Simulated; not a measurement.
In(H)2(F)(HOMe) (CH₆FInO), SMILES OC.[F][InH2] (of its parts, which are bonded in the computed structure), neutral, multiplicity 1.

The structure is a stationary point at r2SCAN-D4/def2-SVP. The def2 effective core potentials stand for the cores of In; spin–orbit coupling is left out.

Two levels are set side by side: PBE/def2-SVPD and PBE0/def2-SVPD. Energy differences of separate SCF runs at the same geometry; the states with an electron removed or added have multiplicity 2 and 2. Differences are taken from unrounded values.

```
quantity                            PBE0
---------------------------------  -----
vertical ionisation energy (eV)    10.62
vertical singlet–triplet gap (eV)   5.89
```

Task: What does PBE give, and how far is it from PBE0? (Estimate from the structure and the level; the computed values follow.)

Result: 
```json
[
 {"quantity": "vertical ionisation energy (eV)", "PBE": "10.07", "PBE minus PBE0": "-0.55"},
 {"quantity": "vertical singlet–triplet gap (eV)", "PBE": "5.54", "PBE minus PBE0": "-0.35"}
]
```
